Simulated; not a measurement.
The numbers below are computed, except where a source is named.
Species: Pa5+. Configuration: [Rn].

Level of theory: Dirac Kohn-Sham, PBE, spin-unpolarised, spherical densities, point nucleus (a radial shooting solver on a logarithmic mesh with Libxc functionals).

Energy parts (hartree):
part                       energy
total                 -27297.8840
kinetic                33306.7872
electron-nucleus      -70163.9670
Hartree                10026.5358
exchange-correlation    -467.2401

Orbitals (lengths in bohr, moments of r in powers of bohr; <r^-3> diverges for s and p1/2):
orbital  occ.  eigenvalue (hartree)  <r^-3>   <1/r>
1s1/2       2             -4147.119       -   120.7
2s1/2       2             -772.9151       -   30.41
2p1/2       2             -744.8977       -   30.30
2p3/2       4             -611.5908   33950   22.50
3s1/2       2             -195.8856       -   11.07
3p1/2       2             -183.2018       -   10.96
3p3/2       4             -152.5753    8381   8.902
3d3/2       4             -132.4945    1489   8.805
3d5/2       6             -126.2494    1153   8.386
4s1/2       2             -51.06101       -   4.740
4p1/2       2             -45.37473       -   4.625
4p3/2       4             -37.43366    2196   3.917
4d3/2       4             -28.37848   364.9   3.735
4d5/2       6             -26.91447   275.2   3.588
4f5/2       6             -15.02943   67.29   3.316
4f7/2       8             -14.65186   63.07   3.261
5s1/2       2             -12.81498       -   2.094
5p1/2       2             -10.62879       -   1.981
5p3/2       4              -8.77015   513.0   1.723
5d3/2       4              -5.56680   70.45   1.505
5d5/2       6              -5.28870   52.55   1.452
6s1/2       2              -3.50997       -  0.9179
6p1/2       2              -2.83780       -  0.8303
6p3/2       4              -2.47350   100.2  0.7347

The highest occupied level is 6p3/2 at -67.307 eV. For comparison, the ionisation energy in NIST's Atomic Spectra Database is 72 eV (theoretical). In exact Kohn-Sham theory the highest level is minus the ionisation energy, but local and semilocal functionals leave it too shallow, through self-interaction and a potential that decays too fast; potentials with the right tail come closer. Summed over all electrons, <r^2> = 43.54 bohr^2, which gives a Langevin (diamagnetic) susceptibility term of -34.5 x 10^-6 cm^3/mol. The density falls to 0.001 e/bohr^3 at r = 3.34 bohr.

The calculation behind this took 0.19 s on one thread (processor not recorded).
